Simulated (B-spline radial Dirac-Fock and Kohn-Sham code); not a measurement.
**Subshell photoionisation cross sections of Cf⁶⁺ against photon energy**

System: the Cf⁶⁺ ion in the configuration [Rn] 5f6.

Input of the calculation (task.json; shells as n, l, electrons):

```json
{"items": [{
  "Z": 98,
  "q": 6,
  "cfg": [[1, 0, 2], [2, 0, 2], [2, 1, 6], [3, 0, 2], [3, 1, 6], [3, 2, 10], [4, 0, 2], [4, 1, 6], [4, 2, 10], [4, 3, 14], [5, 0, 2], [5, 1, 6], [5, 2, 10], [5, 3, 6], [6, 0, 2], [6, 1, 6]],
  "A": 251,
  "rrms": 5.8435,
  "do": ["binding", "quiet", "photo"],
  "hv": [34.4, 55.0, 60, 106.0, 371.0, 600, 1000, 2000, 2330.0, 8047.8, 9760.0, 16600.0, 30000, 31000.0, 80000, 150000]
}]}
```

Launch: `python xray_run.py task.json out`

Method: independent-particle photoionisation in a Dirac-Hartree-Slater potential with a Latter tail, all multipoles, thresholds from Dirac-Fock ΔSCF. Computed with a radial finite-basis atomic code. Values are in kb; a dash marks an energy below the computed threshold. Values for outer subshells far above threshold carry numerical ripple of a few per cent.

```
hν (eV)      2s   2p1/2     4f5/2     5f7/2        6s
    106       –       –         –      5650         –
    371       –       –         –       126      20.0
    600       –       –         –       124      10.7
   1000       –       –      1010      58.8      5.32
   2000       –       –       185      11.8      1.86
   2330       –       –       118      7.73      1.47
 8047.8       –       –      1.70     0.130     0.183
   9760       –       –     0.807    0.0623     0.128
  16600       –       –    0.0945   0.00735    0.0476
  30000    2.93    5.23   0.00749  0.000585    0.0145
  31000    2.77    4.83   0.00650  0.000507    0.0136
  80000   0.411   0.400  9.59e-05  7.13e-06   0.00174
 150000  0.0976  0.0701  6.03e-06  4.34e-07  0.000401
```

At 150000 eV the multipoles beyond E1 give 15.9 % of 2s, 38.1 % of 2p1/2, 81.2 % of 4f5/2, 80.0 % of 5f7/2, 17.9 % of 6s.
